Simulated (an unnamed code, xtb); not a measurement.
One start relaxed at several levels (xtb for GFN2-xTB, else the unnamed code in def2-TZVP; the unnamed code runs unrestricted): C3H4Cl, drawn as C/[C]=C\Cl.

```xyz
8

C     -0.5814    -0.4171    -0.4214
C     -0.3502     0.6544    -1.1878
Cl     0.8212     1.8957    -0.7526
C      0.1238    -0.6721     0.8745
H     -0.9035     0.7665    -2.1136
H     -0.0790     0.1540     1.5883
H     -0.2484    -1.6223     1.3094
H      1.2174    -0.7591     0.7031
```
Charge 0, spin multiplicity 2.

The start has about Cs symmetry, which a relaxation tends to keep; saddle points are then followed down their imaginary modes, and whether a run stops on one can hang on numerical noise. Bonds are judged by distance (1.2 times the sum of covalent radii, 1.32 for bridging hydrogen, 1.5 where pieces are held stiffly; atoms across a flat four-ring of two O, N, S or halogen bridges, and doubly bridged s-block atoms, are not joined).

The multiplicity alone is fixed; the levels may sit in different spatial states.

| level | first stationary point | lowering from it (kcal/mol) | final structure | point group | C–C bonds (Å) | C–Cl bonds (Å) | C–H bonds (Å) | lowest mode (cm⁻¹) | rough cost (core-s, shared machine) |
|---|---|---|---|---|---|---|---|---|---|
| GFN2-xTB | first-order saddle, 65i cm⁻¹ | 0.2 | same bonds | Cs | 1.271 to 1.444 | 1.840 | 1.073 to 1.096 | 64 | - |
| PBE0-D3(BJ) | ? | ? | same bonds | Cs | ? | ? | ? | ? | 800 |

Question: Estimate the withheld PBE0-D3(BJ) entries.

Answer: 
- PBE0-D3(BJ), first stationary point: first-order saddle, 105i cm⁻¹
- PBE0-D3(BJ), lowering from it (kcal/mol): 0.6
- PBE0-D3(BJ), C–C bonds (Å): 1.298 to 1.453
- PBE0-D3(BJ), C–Cl bonds (Å): 1.759
- PBE0-D3(BJ), C–H bonds (Å): 1.082 to 1.098
- PBE0-D3(BJ), lowest mode (cm⁻¹): 104

GFN2-xTB: Another start of this set ends 15.3 kcal/mol lower at this level (bonds 2 C–C, 1 C–Cl, 4 C–H; C2v).
GFN2-xTB: This xTB method has no spin polarisation; the multiplicity only sets the occupations.
PBE0-D3(BJ): Another start of this set ends 19.3 kcal/mol lower at this level (bonds 2 C–C, 1 C–Cl, 4 C–H; C2v).
PBE0-D3(BJ): At the end point <S²> = 0.76.
